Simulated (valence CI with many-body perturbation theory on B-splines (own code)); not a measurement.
## E1 line list for Cn XXX

Method: valence CI with perturbative core correlation (CI+MBPT): five valence electrons over a frozen Dirac-Fock core [Xe] 4f14 5d10, a basis of 7 s, 7 p, 7 d, 7 f, 4 g, 2 h functions for each j, with the one-electron correlation potential Σ1 (screened to all orders), the two-electron term Σ2, the three-electron term Σ3, Breit, model QED; selected single and double excitations, second order for the rest (own B-spline code, finite nucleus).

The last digits are not significant, and no measured levels were compared; by estimate large intervals hold to a few tenths of a per cent, small ones and those within an open d or f shell to about a per cent. Core correlation moves these levels by up to 29000 cm⁻¹, and in measured spectra 5 to 20 % of such shifts remained as error; rates that hang on mixing are uncertain with them. Among the levels kept, up to 390 cm⁻¹ of a level comes from second order outside the variational space, and about a tenth of that is noise between levels of different J, which matters for small intervals. The start configuration was taken from a lighter ion of the sequence.

Lines 1 to 50 of 144 in falling wavelength, among levels below 125410 cm⁻¹, chosen from the strongest by gf and those to the six lowest levels. Wavelengths and rates use the calculated energies. Electric multipoles are in the length gauge, E1 and E2 with the static RPA response of the core. Weak lines are less certain than strong ones. Lines between different terms over intervals too small for the method are left out, as are lines whose strength nearly cancels. Where a level lies close to another of its J and parity, the split of strength between their lines is uncertain. The highest levels of a list are the least certain.

Levels are named by their leading jj configuration (3d3/2^4 stands for four electrons in 3d with j = 3/2), which in mixed levels can hold well under half, so a name can repeat and another be missing. Letters in brackets count levels of one name in rising energy.

| λ vac (Å) | Upper | Lower | A (s⁻¹) | S (a.u.) |
| --- | --- | --- | --- | --- |
| 24900 | (5f5/2^4 5f7/2) J=11/2 [a] | (5f5/2^3 5f7/2 6s) J=9/2 [a] | 2.87e+00 | 2.62e-04 |
| 17350 | (5f5/2^3 5f7/2^2) J=11/2 | (5f5/2^3 5f7/2 6s) J=9/2 [c] | 3.08e+00 | 9.52e-05 |
| 13130 | (5f5/2^4 5f7/2) J=7/2 [a] | (5f5/2^4 6s) J=5/2 | 2.20e+00 | 1.96e-05 |
| 13090 | (5f5/2^3 5f7/2 6s) J=3/2 [c] | (5f5/2^4 5f7/2) J=3/2 [b] | 3.97e+01 | 1.76e-04 |
| 12970 | (5f5/2^3 5f7/2 6s) J=13/2 [a] | (5f5/2^4 5f7/2) J=13/2 | 3.09e+00 | 4.66e-05 |
| 12970 | (5f5/2^3 5f7/2 6s) J=3/2 [b] | (5f5/2^4 5f7/2) J=5/2 [b] | 1.86e+01 | 8.01e-05 |
| 10230 | (5f5/2^4 5f7/2) J=11/2 [b] | (5f5/2^3 5f7/2 6s) J=9/2 [b] | 8.57e+00 | 5.43e-05 |
| 10050 | (5f5/2^3 5f7/2 6s) J=11/2 [c] | (5f5/2^4 5f7/2) J=11/2 [b] | 1.48e+02 | 8.92e-04 |
| 10010 | (5f5/2^3 5f7/2^2) J=5/2 | (5f5/2^3 5f7/2 6s) J=5/2 [d] | 3.89e+01 | 1.15e-04 |
| 9574 | (5f5/2^4 5f7/2) J=3/2 [b] | (5f5/2^3 5f7/2 6s) J=5/2 [b] | 1.89e+02 | 3.28e-04 |
| 9244 | (5f5/2^3 5f7/2 6s) J=7/2 [a] | (5f5/2^4 5f7/2) J=9/2 [a] | 4.79e+01 | 1.50e-04 |
| 9161 | (5f5/2^3 5f7/2 6s) J=13/2 [a] | (5f5/2^4 5f7/2) J=11/2 [a] | 3.39e+01 | 1.80e-04 |
| 9155 | (5f5/2^3 5f7/2 6s) J=9/2 [b] | (5f5/2^4 5f7/2) J=7/2 [b] | 1.23e+01 | 4.64e-05 |
| 8958 | (5f5/2^3 5f7/2^2) J=11/2 | (5f5/2^3 5f7/2 6s) J=11/2 [c] | 2.90e+01 | 1.23e-04 |
| 8609 | (5f5/2^3 5f7/2^2) J=9/2 | (5f5/2^3 5f7/2 6s) J=7/2 [c] | 1.28e+01 | 4.02e-05 |
| 8022 | (5f5/2^3 5f7/2 6s) J=7/2 [b] | (5f5/2^4 5f7/2) J=7/2 [b] | 7.00e+01 | 1.43e-04 |
| 7896 | (5f5/2^3 5f7/2 6s) J=5/2 [d] | (5f5/2^4 5f7/2) J=5/2 [b] | 5.17e+01 | 7.54e-05 |
| 7768 | (5f5/2^4 5f7/2) J=5/2 [a] | (5f5/2^4 6s) J=5/2 | 3.81e+00 | 5.28e-06 |
| 7738 | (5f5/2^4 6s) J=7/2 | (5f5/2^5) J=5/2 | 1.33e+01 | 2.43e-05 |
| 7642 | (5f5/2^3 5f7/2^2) J=3/2 | (5f5/2^3 5f7/2 6s) J=5/2 [d] | 4.76e+01 | 4.19e-05 |
| 7607 | (5f5/2^3 6s^2) J=5/2 | (5f5/2^3 5f7/2 6s) J=5/2 [b] | 3.07e+01 | 4.00e-05 |
| 7253 | (5f5/2^3 5f7/2^2) J=3/2 | (5f5/2^3 5f7/2 6s) J=5/2 [c] | 4.16e+01 | 3.14e-05 |
| 7087 | (5f5/2^3 5f7/2 6s) J=15/2 [a] | (5f5/2^4 5f7/2) J=13/2 | 4.37e+01 | 1.23e-04 |
| 6789 | (5f5/2^4 5f7/2) J=11/2 [b] | (5f5/2^3 5f7/2 6s) J=13/2 [a] | 1.11e+01 | 2.06e-05 |
| 6691 | (5f5/2^3 5f7/2^2) J=5/2 | (5f5/2^3 5f7/2 6s) J=3/2 [b] | 2.83e+01 | 2.51e-05 |
| 6514 | (5f5/2^3 5f7/2 6s) J=9/2 [c] | (5f5/2^4 5f7/2) J=11/2 [b] | 7.20e+02 | 9.83e-04 |
| 6463 | (5f5/2^3 5f7/2 6s) J=7/2 [a] | (5f5/2^3 6s^2) J=9/2 | 3.01e+01 | 3.20e-05 |
| 6462 | (5f5/2^3 5f7/2^2) J=5/2 | (5f5/2^3 5f7/2 6s) J=7/2 [c] | 6.48e+01 | 5.17e-05 |
| 6337 | (5f5/2^3 5f7/2 6s) J=13/2 [a] | (5f5/2^4 5f7/2) J=15/2 | 1.65e+01 | 2.89e-05 |
| 6302 | (5f5/2^3 5f7/2 6s) J=9/2 [b] | (5f5/2^4 5f7/2) J=11/2 [a] | 3.46e+01 | 4.27e-05 |
| 6250 | (5f5/2^4 5f7/2) J=3/2 [a] | (5f5/2^4 6s) J=5/2 | 2.97e+01 | 1.43e-05 |
| 6027 | (5f5/2^3 5f7/2 6s) J=3/2 [c] | (5f5/2^4 5f7/2) J=5/2 [b] | 1.69e+03 | 7.30e-04 |
| 5925 | (5f5/2^3 5f7/2 6s) J=11/2 [b] | (5f5/2^4 5f7/2) J=13/2 | 1.35e+02 | 1.66e-04 |
| 5702 | (5f5/2^3 5f7/2^2) J=15/2 | (5f5/2^3 5f7/2 6s) J=15/2 [b] | 4.55e+01 | 6.66e-05 |
| 5646 | (5f5/2^4 5f7/2) J=5/2 [a] | (5f5/2^4 6s) J=3/2 | 1.14e+01 | 6.08e-06 |
| 5631 | (5f5/2^3 5f7/2 6s) J=5/2 [d] | (5f5/2^3 6s^2) J=3/2 | 3.32e+02 | 1.75e-04 |
| 5584 | (5f5/2^3 5f7/2 6s) J=9/2 [d] | (5f5/2^4 5f7/2) J=11/2 [b] | 1.70e+02 | 1.46e-04 |
| 5543 | (5f5/2^3 5f7/2^2) J=3/2 | (5f5/2^3 5f7/2 6s) J=3/2 [b] | 1.37e+02 | 4.60e-05 |
| 5072 | (5f5/2^3 5f7/2^2) J=15/2 | (5f5/2^3 5f7/2 6s) J=13/2 [b] | 1.87e+02 | 1.93e-04 |
| 4979 | (5f5/2^3 5f7/2 6s) J=11/2 [b] | (5f5/2^4 5f7/2) J=11/2 [a] | 5.82e+02 | 4.26e-04 |
| 4947 | (5f5/2^3 5f7/2 6s) J=3/2 [a] | (5f5/2^4 5f7/2) J=1/2 | 2.33e+02 | 5.57e-05 |
| 4838 | (5f5/2^3 5f7/2 6s) J=11/2 [c] | (5f5/2^4 5f7/2) J=9/2 [b] | 6.54e+02 | 4.39e-04 |
| 4803 | (5f5/2^4 5f7/2) J=9/2 [b] | (5f5/2^3 5f7/2 6s) J=11/2 [a] | 1.02e+02 | 5.59e-05 |
| 4799 | (5f5/2^4 5f7/2) J=3/2 [a] | (5f5/2^4 6s) J=3/2 | 3.17e+02 | 6.93e-05 |
| 4682 | (5f5/2^3 5f7/2 6s) J=9/2 [b] | (5f5/2^4 5f7/2) J=9/2 [a] | 1.32e+02 | 6.70e-05 |
| 4611 | (5f5/2^3 5f7/2 6s) J=3/2 [c] | (5f5/2^3 6s^2) J=3/2 | 1.30e+02 | 2.52e-05 |
| 4509 | (5f5/2^3 5f7/2 6s) J=15/2 [a] | (5f5/2^4 5f7/2) J=15/2 | 2.43e+02 | 1.76e-04 |
| 4435 | (5f5/2^3 5f7/2 6s) J=9/2 [a] | (5f5/2^4 5f7/2) J=7/2 [a] | 9.18e+01 | 3.95e-05 |
| 4367 | (5f5/2^3 5f7/2 6s) J=7/2 [b] | (5f5/2^4 5f7/2) J=9/2 [a] | 6.36e+01 | 2.09e-05 |
| 4336 | (5f5/2^3 5f7/2^2) J=15/2 | (5f5/2^3 5f7/2 6s) J=17/2 | 4.53e+01 | 2.92e-05 |

Run time: the calculation behind this took 28 min of wall time on one thread of Arm Neoverse V1. The host was shared with other jobs, which can slow a run.
